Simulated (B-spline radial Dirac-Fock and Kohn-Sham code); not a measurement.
**Auger decay of the 4p3/2 hole in Md³⁺**

System: the Md³⁺ ion in the configuration [Rn] 5f12.

Input of the calculation (task.json; shells as n, l, electrons):

```json
{"items": [{
  "Z": 101,
  "q": 3,
  "cfg": [[1, 0, 2], [2, 0, 2], [2, 1, 6], [3, 0, 2], [3, 1, 6], [3, 2, 10], [4, 0, 2], [4, 1, 6], [4, 2, 10], [4, 3, 14], [5, 0, 2], [5, 1, 6], [5, 2, 10], [5, 3, 12], [6, 0, 2], [6, 1, 6]],
  "A": 258,
  "rrms": 5.8921,
  "do": ["binding", "quiet", "decay"],
  "holes": ["K", "L1", "L2", "L3", "M1", "M2", "M3", "M4", "M5", "N1", "N2", "N3", "N4", "N5", "N6", "N7"]
}]}
```

Run with: `python xray_run.py task.json out`

Calculated with a radial B-spline solver, using independent-particle rates on relativistic LDA orbitals of the hole state (multipoles up to L = 3, Coulomb Auger matrix elements, transition energies from Dirac-Fock). Kinetic energies are configuration averages from the vacuum level; the two-hole energies are estimated from single-hole states.

| transition | kinetic energy (eV) | width (meV) | share (%) |
| --- | --- | --- | --- |
| N3-N5O3 | 39.19 | 1420 | 14.8 |
| N3-N4O4 | 98.07 | 214 | 2.2 |
| N3-N4O5 | 113.2 | 310 | 3.2 |
| N3-N5O4 | 167.6 | 1320 | 13.8 |
| N3-N5O5 | 183.9 | 1570 | 16.4 |
| N3-N4O6 | 257.2 | 68.4 | 0.7 |
| N3-N6O1 | – | 121 | 1.3 |
| N3-N5P1 | 270.4 | 254 | 2.6 |
| N3-N7O1 | – | 285 | 3.0 |
| N3-N5P2 | 299.8 | 235 | 2.5 |
| N3-N5P3 | 318.8 | 196 | 2.0 |
| N3-N5O6 | 327.4 | 192 | 2.0 |
| N3-N5O7 | 330.0 | 235 | 2.5 |
| N3-N7O2 | – | 200 | 2.1 |
| N3-N6O3 | – | 554 | 5.8 |
| N3-N7O3 | – | 669 | 7.0 |
| N3-N6O5 | – | 80.4 | 0.8 |
| N3-N7O5 | – | 113 | 1.2 |
| N3-N7O7 | – | 80.1 | 0.8 |
| N3-O3O3 | 794.5 | 78.0 | 0.8 |
| N3-O3O4 | 922.6 | 98.2 | 1.0 |
| N3-O3O5 | 939.5 | 129 | 1.4 |
| N3-O3O6 | 1080.4 | 71.7 | 0.7 |
| N3-O3O7 | 1083.1 | 86.2 | 0.9 |

A dash stands for an energy that rests on an unreliable hole state.

Coster-Kronig rates are the weakest part of this model and often come out 1.5 to 2.5 times too large. The listed channels hold 90 % of the non-radiative rate. Summed by principal shells, of 9.58 eV in all: NNO 80.3 %, NNP 10.9 %, NOO 7.1 %, NOP 1.1 %, NNN 0.6 %.
